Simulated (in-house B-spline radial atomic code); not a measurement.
Whole-atom quantities along the 45-electron series, configuration 1s2 2s2 2p6 3s2 3p6 3d10 4s2 4p6 4d3/2(4) 4d5/2(5). Breit and QED terms are first order and not part of the total energy; the density at the nucleus is averaged over the nuclear charge. Computed with a B-spline radial code for spherical atoms: Dirac-Hartree-Fock, jj configuration that fills j = l - 1/2 first, finite nuclei.

```csv
ion,Z,E/Z² (Eh),Σ<r²> (bohr²),n(0)/Z³ (bohr⁻³),Lamb diamagnetic shielding (ppm),repulsion over attraction,Breit energy (eV),self-energy (eV),vacuum polarisation (eV)
Np48+,93,-3.1564,2.2893,7.3508,12743.7,0.083252,1016.49,965.71,-231.67
Pu49+,94,?,?,?,?,?,?,?,?
Am50+,95,?,?,?,?,?,?,?,?
Cm51+,96,-3.2022,2.088,8.5063,13446.9,0.079985,1139.28,1111.32,-279.85
Bk52+,97,-3.2177,2.0263,8.9638,13691.1,0.078916,1182.82,1164.35,-298.16
Cf53+,98,-3.2334,1.9672,9.4221,13940.1,0.077858,1227.7,1219.73,-317.6
```

Q: Fill in the row of Pu49+.

A: E/Z² (Eh): -3.1714; Σ<r²> (bohr²): 2.2193; n(0)/Z³ (bohr⁻³): 7.6135; Lamb diamagnetic shielding (ppm): 12972.5; repulsion over attraction: 0.082158; Breit energy (eV): 1056.09; self-energy (eV): 1012.06; vacuum polarisation (eV): -246.4.

Q: Fill in the row of Am50+.

A: E/Z² (Eh): -3.1867; Σ<r²> (bohr²): 2.1522; n(0)/Z³ (bohr⁻³): 8.0024; Lamb diamagnetic shielding (ppm): 13206.8; repulsion over attraction: 0.081069; Breit energy (eV): 1097; self-energy (eV): 1060.57; vacuum polarisation (eV): -262.44.

Q: With what power of Z does the column «Breit energy (eV)» change over this range?

A: A fit of the logarithm of its size against log Z from Z = 93 to 98 has slope 3.61.

Time and hardware: 6 timed runs behind this needed 0.41 to 0.81 s of wall time each (median 0.56 s), on one thread (processor not recorded).
